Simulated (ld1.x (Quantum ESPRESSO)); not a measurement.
Logarithmic derivatives: manganese, PAW

```
Element                 : Mn (Z = 25)
Generator               : ld1.x (Quantum ESPRESSO) 7.5
Type                    : PAW
Functional              : PBE
Relativity              : scalar-relativistic
Frozen core             : [Ne]
Valence charge          : 15
Reference configuration : 3s2 3p6 3d5 4s0 4p0 (charge +2)
Partial waves           : 3s (bound): rcut 1.40, rcutus 1.70 bohr; 4s (bound, empty): rcut 1.40, rcutus 1.70 bohr; 3p (bound): rcut 1.20, rcutus 1.35 bohr; 4p (bound, empty): rcut 1.20, rcutus 1.35 bohr; 3d (bound): rcut 1.35, rcutus 1.65 bohr; 3d channel at 0.7 Ry: rcut 1.35, rcutus 1.65 bohr; 4f channel at 0.25 Ry: rcut 1.40, rcutus 1.75 bohr; 4f channel at 2.4 Ry: rcut 1.40, rcutus 1.75 bohr
Local potential         : all-electron potential smoothed inside 1.40 bohr (lloc = -1)
Core correction         : a·sin(br)/r model core inside 0.95 bohr
Augmentation charge     : PSQ, inside the norm-conserving radii
```

The phase is arctan(r·u′/u) with u = r·R(r), unwrapped; energies in Ry, scanned from -10 to 5 Ry. A pole is an energy at which the radial function vanishes at the test radius. The pseudo phase is shifted by a multiple of π to meet the all-electron one at the reference energy, and phase errors are pseudo minus all-electron; the curves can meet again beyond the range given. Levels narrower than the energy grid can be missing from the lists of poles.

Question: For each channel, where are the poles, and over which energies does the pseudopotential scatter like the atom?

Answer:

```
channel  radius (bohr)  reference energy (Ry)  poles, all-electron  poles, pseudo  unbroken range about the reference energy with phases within 0.05 rad  phase error 1 Ry above the reference energy (rad)
      s           1.89                  -1.43                -7.47          -7.47                                                        the whole range                                             +0.003
      p           1.89                  -1.02                -5.07          -5.07                                                        the whole range                                             -0.001
      d           1.89                  -1.79                -1.20          -1.20                                                        the whole range                                             -0.000
      f           1.89                   0.25                 none           none                                                        the whole range                                             +0.000
```

The ghost test of this file was not conclusive. Its overlap operator is not positive definite in a basis up to 400 Ry (lowest eigenvalue s -0.02), so the file is unfit for use: the generalised eigenproblem breaks down once the basis is large enough, and its test numbers describe a broken file.

Phases in the d channel:

| E (Ry) | all-electron | pseudo |
| --- | --- | --- |
| -10.00 | 1.393 | 1.392 |
| -9.76 | 1.390 | 1.389 |
| -9.52 | 1.387 | 1.387 |
| -9.28 | 1.385 | 1.384 |
| -9.04 | 1.382 | 1.381 |
| -8.80 | 1.379 | 1.378 |
| -8.56 | 1.375 | 1.375 |
| -8.32 | 1.372 | 1.372 |
| -8.08 | 1.369 | 1.368 |
| -7.84 | 1.365 | 1.364 |
| -7.60 | 1.361 | 1.360 |
| -7.36 | 1.357 | 1.356 |
| -7.12 | 1.352 | 1.351 |
| -6.88 | 1.347 | 1.347 |
| -6.64 | 1.342 | 1.341 |
| -6.40 | 1.336 | 1.336 |
| -6.16 | 1.330 | 1.330 |
| -5.92 | 1.324 | 1.323 |
| -5.68 | 1.317 | 1.316 |
| -5.44 | 1.308 | 1.308 |
| -5.20 | 1.300 | 1.299 |
| -4.96 | 1.290 | 1.289 |
| -4.72 | 1.278 | 1.278 |
| -4.48 | 1.266 | 1.265 |
| -4.24 | 1.250 | 1.250 |
| -4.00 | 1.233 | 1.232 |
| -3.76 | 1.211 | 1.210 |
| -3.52 | 1.183 | 1.183 |
| -3.28 | 1.147 | 1.147 |
| -3.04 | 1.097 | 1.097 |
| -2.80 | 1.022 | 1.021 |
| -2.56 | 0.894 | 0.893 |
| -2.32 | 0.632 | 0.631 |
| -2.08 | 0.001 | 0.000 |
| -1.84 | -0.872 | -0.872 |
| -1.60 | -1.305 | -1.305 |
| -1.36 | -1.495 | -1.495 |
| -1.12 | -1.600 | -1.600 |
| -0.88 | -1.670 | -1.670 |
| -0.64 | -1.722 | -1.723 |
| -0.40 | -1.766 | -1.766 |
| -0.16 | -1.806 | -1.806 |
| 0.08 | -1.845 | -1.845 |
| 0.32 | -1.884 | -1.884 |
| 0.56 | -1.926 | -1.926 |
| 0.80 | -1.974 | -1.974 |
| 1.04 | -2.030 | -2.030 |
| 1.28 | -2.097 | -2.097 |
| 1.52 | -2.181 | -2.182 |
| 1.76 | -2.291 | -2.292 |
| 2.00 | -2.436 | -2.440 |
| 2.24 | -2.632 | -2.640 |
| 2.48 | -2.889 | -2.904 |
| 2.72 | -3.195 | -3.217 |
| 2.96 | -3.504 | -3.530 |
| 3.20 | -3.767 | -3.793 |
| 3.44 | -3.968 | -3.993 |
| 3.68 | -4.117 | -4.139 |
| 3.92 | -4.227 | -4.248 |
| 4.16 | -4.311 | -4.330 |
| 4.40 | -4.376 | -4.394 |
| 4.64 | -4.428 | -4.445 |
| 4.88 | -4.470 | -4.487 |

Timing: the calculation behind this took 5.6 s of wall time on one thread (processor not recorded).
